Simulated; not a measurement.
Results of a calculation; reference values are marked as such.
Neutral darmstadtium, 110 electrons, occupied as [Rn] 5f14 6d9 7s1 (a chosen configuration; the ground configuration is not known).

Code: a radial shooting solver on a logarithmic mesh with Libxc functionals. Model: scalar-relativistic Kohn-Sham, PBE, spin-unpolarised, spherical densities, finite nucleus; Fermi nuclear charge, rms radius 6.05 fm (estimated from 0.836 A^(1/3) + 0.57 fm).

Energy parts (eV):
part                       energy
total                 -1215649.52
kinetic                1583842.49
electron-nucleus      -3217586.90
Hartree                 436033.83
exchange-correlation    -17938.94

Orbitals (lengths in bohr, moments of r in powers of bohr; <r^-3> diverges for s and p1/2; r(max) is where P^2 peaks):
| orbital | occ. | eigenvalue (eV) | <r^-3> | r(max) | <r^4> |
|---|---|---|---|---|---|
| 1s | 2 | -182918.4 | - | 0.005536 | 6.990e-08 |
| 2s | 2 | -36898.06 | - | 0.03555 | 8.617e-06 |
| 2p | 6 | -28088.08 | 106400 | 0.03264 | 0.00001009 |
| 3s | 2 | -9832.189 | - | 0.1026 | 0.0003060 |
| 3p | 6 | -7475.028 | 27770 | 0.1106 | 0.0004420 |
| 3d | 10 | -5985.830 | 2505 | 0.09151 | 0.0003550 |
| 4s | 2 | -2772.280 | - | 0.2274 | 0.005734 |
| 4p | 6 | -2008.922 | 7994 | 0.2531 | 0.009133 |
| 4d | 10 | -1441.944 | 678.1 | 0.2558 | 0.01112 |
| 4f | 14 | -907.4374 | 158.9 | 0.2160 | 0.01026 |
| 5s | 2 | -699.5772 | - | 0.4546 | 0.08449 |
| 5p | 6 | -447.2227 | 2245 | 0.5186 | 0.1527 |
| 5d | 10 | -242.9229 | 166.7 | 0.5714 | 0.2671 |
| 5f | 14 | -55.7048 | 27.24 | 0.6394 | 0.7522 |
| 6s | 2 | -118.0381 | - | 0.9108 | 1.581 |
| 6p | 6 | -52.6847 | 419.0 | 1.109 | 4.242 |
| 6d | 9 | -5.7076 | 14.92 | 1.493 | 40.06 |
| 7s | 1 | -7.9646 | - | 2.222 | 104.3 |

The highest occupied level is 6d at -5.708 eV. Summed over all electrons, <r^2> = 79.62 bohr^2, which gives a Langevin (diamagnetic) susceptibility term of -63.1 x 10^-6 cm^3/mol. The electron density at the nucleus is 3.363e+07 e/bohr^3 (large components only). The density falls to 0.001 e/bohr^3 at r = 4.44 bohr.

The run behind this took 0.28 s (wall time) on one thread (processor not recorded).
